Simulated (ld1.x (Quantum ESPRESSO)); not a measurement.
terbium: ultrasoft pseudisation with LDA (PZ), fully relativistic reference atom.

- Element: terbium (Tb)
- Generator: ld1.x (Quantum ESPRESSO) 7.5
- Type: ultrasoft
- Functional: LDA (PZ)
- Relativity: fully relativistic
- Frozen core: [Kr] 4d10
- Valence charge: 19
- Reference configuration: 4f8.5 5s2 5p6 5d0.5 6s2 6p0
- Partial waves: 5s (bound): rcut 1.90, rcutus 2.35 bohr; 6s (bound): rcut 1.90, rcutus 2.35 bohr; 5p (bound): rcut 2.20, rcutus 2.50 bohr; 6p (bound, empty): rcut 2.20, rcutus 2.50 bohr; 5d (bound): rcut 3.60, rcutus 4.05 bohr; 5d channel at 0.85 Ry: rcut 3.60, rcutus 4.05 bohr; 4f (bound): rcut 1.00, rcutus 1.30 bohr; 4f channel at 1.45 Ry: rcut 1.00, rcutus 1.30 bohr
- Local potential: all-electron potential smoothed inside 3.80 bohr (lloc = -2)
- Core correction: Bessel-smoothed model core inside 0.70 bohr
- Augmentation charge: built from norm-conserving waves at rcut, not smoothed further

Open shells are filled in proportion to 2j + 1 (rel_dist='average').

(1) Does this generation succeed?

Answers

(1) No. ld1.x (Quantum ESPRESSO) 7.5 stopped with "chargeps: negative rho": the pseudo-density turned negative during the self-consistent test, most likely because a state had been found with a wrong node count and its wave set to zero before. Before that it printed "Warning: n=1, l=0 expected 0 nodes, found 1".

Time and hardware: the run behind this lasted 1.6 s of wall time on one thread (processor not recorded).
